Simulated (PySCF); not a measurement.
Worked example: oscillator strength and radiative lifetime

Al(H)(Cl)2(OH2) (AlCl2H3O), SMILES O.[AlH]([Cl])[Cl] (of its parts, which are bonded in the computed structure), neutral, multiplicity 1.

Coordinates come from a PBE0-D3(BJ)/def2-SVP optimisation.

TDDFT-B3LYP/def2-SVPD run with PySCF puts the first singlet state with f over 0.02 at 6.50 eV (vertical), with the transition dipole (0.422, -0.195, 0.000) in atomic units.

**Question.** Find the oscillator strength, the wavelength and the radiative lifetime that this transition would have in vacuum if emission retraced absorption.

**Answer.** 
|μ|² = 0.2161 au, so |μ| = 1.18 D. ΔE = 6.50/27.211 = 0.2389 hartree. f = (2/3) ΔE |μ|² = 0.034 (the program prints 0.034).
λ = 1239.84/6.50 = 191 nm; ν = 52426 cm⁻¹.
Einstein's coefficient A = 0.6670 ν² f s⁻¹ (ν in cm⁻¹) = 6.3e7 s⁻¹, so τ = 1/A = 16 ns. This state is S1. The figure is the radiative limit of this one transition; relaxation, internal conversion, crossing to triplets and a medium change what is measured.
